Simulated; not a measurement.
Program: an electronic-structure code. Geometries: PBE0-D4/def2-TZVP. ΔE: electronic, gas phase. CCSD(T)/CBS is the MP2 limit (def2-TZVPP, def2-QZVPP) plus CCSD(T) − MP2 in def2-TZVPP, frozen cores. DFT in def2-TZVPP. For Ge outer-core shells are correlated without core-valence functions, which leaves a few kJ/mol of doubt a bond. Scalar relativity is left out up to krypton. Each species was taken in one conformer, which may not be the lowest.

Reaction (redistribution): `CN[SiH](N)N` + `[Cl][GeH]([Cl])[Cl]` → `CN[SiH2]N` + `[NH2][Ge]([Cl])([Cl])[Cl]`

`CN[SiH](N)N`:

```xyz
14

C     0.809   -1.552    1.083
N     0.852   -0.211    0.548
Si   -0.467    0.684   -0.067
N    -1.390   -0.435   -0.983
N     0.277    2.066   -0.764
H     1.685   -2.135    0.776
H    -0.076   -2.063    0.701
H     0.758   -1.577    2.179
H     1.639    0.331    0.867
H    -1.470    1.259    0.877
H    -2.371   -0.274   -1.138
H    -0.981   -0.980   -1.725
H    -0.254    2.912   -0.884
H     0.988    1.975   -1.471
```

`[Cl][GeH]([Cl])[Cl]`:

```xyz
5

Cl   -0.713    1.706   -0.955
Ge   -0.101   -0.042    0.088
Cl    0.326   -1.563   -1.336
Cl    1.684    0.401    1.156
H    -1.195   -0.501    1.046
```

`CN[SiH2]N`:

Z-matrix (Å, degrees):
```
C
N 1 1.444
H 1 1.095 2 111.3
H 1 1.093 2 109.4 3 -118.3
H 1 1.098 2 113.5 3 121.9
Si 2 1.710 1 125.5 3 142.8
H 2 1.008 1 114.0 3 -57.0
N 6 1.711 2 108.2 1 -154.0
H 6 1.494 2 103.6 1 -28.6
H 6 1.495 2 117.4 1 89.6
H 8 1.006 6 121.8 2 61.0
H 8 1.006 6 120.4 2 -147.6
```

`[NH2][Ge]([Cl])([Cl])[Cl]`:

Cartesian coordinates in Å:
```
N 0.968 -0.759 -0.129
Ge -0.372 0.443 -0.034
Cl 0.417 2.249 0.754
Cl -1.129 0.744 -1.995
Cl -2.028 -0.116 1.202
H 1.441 -0.920 0.750
H 0.703 -1.641 -0.547
```

| level | ΔE (kJ/mol) |
| --- | --- |
| PBE | 50.0 |
| HF/CBS(def2) | 50.9 |

What does CCSD(T)/CBS give? (Estimate.)

The program gave: +50.5 kJ/mol. The listed levels differ from it by -0.5, 0.4 kJ/mol.

Largest T1 diagnostic among the species: 0.010.

CCSD(T)/CBS has its own doubt, a few kJ/mol and more with outer-core shells, so smaller differences from it don't rank the levels.

Wall times of runs on species here (5 to 14 atoms): PBE0-D4/def2-TZVPP single point (4 runs), 2 to 7 s each; MP2/def2-QZVPP single point (4 runs), 15 to 32 s each; PBE0-D4/def2-TZVP relaxation (4 runs), 18 to 34 s each; CCSD(T)/def2-TZVPP single point (4 runs), 74 s to 4.9 min each; PBE0-D4/def2-TZVP vibrational analysis (3 runs), 99 s to 2.7 min each. They ran on 2 to 4 threads of various AMD EPYC and Arm Neoverse processors (where recorded). Some hosts were shared with other jobs. The program was a development build.
